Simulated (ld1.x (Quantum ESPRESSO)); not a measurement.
**Pseudopotential generation for Cu (Z = 29): PAW, PBE, scalar-relativistic.**

Cu, PAW, made with ld1.x (Quantum ESPRESSO) 7.5 (PBE, scalar-relativistic). Core [Ar], reference 3d8 4s0 4p0 (charge +3). Waves: 4s (bound, empty): rcut 1.55, rcutus 1.70 bohr; 4s channel at 1.95 Ry: rcut 1.55, rcutus 1.70 bohr; 4p (bound, empty): rcut 1.95, rcutus 2.25 bohr; 4p channel at -1.5 Ry: rcut 1.95, rcutus 2.25 bohr; 3d (bound): rcut 0.60, rcutus 0.70 bohr; 3d channel at -1.55 Ry: rcut 0.60, rcutus 0.70 bohr. Local part: all-electron potential smoothed inside 1.90 bohr (lloc = -1). Core correction: Bessel-smoothed model core inside 0.65 bohr. Augmentation charge: PSQ, inside the norm-conserving radii.

All-electron outer shells of the reference configuration (PBE, scalar-relativistic, ld1.x):

```tsv
shell	level (eV)	outermost node (bohr)	outermost maximum (bohr)
3p	-117.80	0.26	0.62
3d	-48.91	–	0.59
4s	-34.53	0.86	1.84
4p	-26.06	0.92	2.11
```

Results:

```json
{
 "Cutoffs needed": "300 Ry and over 300 Ry (the cutoffs (Ry, on a coarse ladder) from which the occupation-weighted sum of valence levels, in a spherical-Bessel basis at the reference potential, stays within 10 and 1 mRy of its value at 400 Ry)",
 "Ghost test": "no extra level below or beside the all-electron valence levels (s, p, d, f tested) (spherical-Bessel basis up to 400 Ry, 20 bohr box)",
 "Configuration tests": "2 of 7 tests not solved or not reliable; not counted: 3d10 4s1 4p0 (solver errors, printed error -1375 eV); 3d9 4s2 4p0 (solver errors, printed error -1366 eV)",
 "Lowest eigenvalue of the overlap operator": "0.57 (s channel)",
 "Density cutoff estimated by the generator": "1095 Ry"
}
```

Generation and tests took about 2.3 s on one core of a shared server CPU.
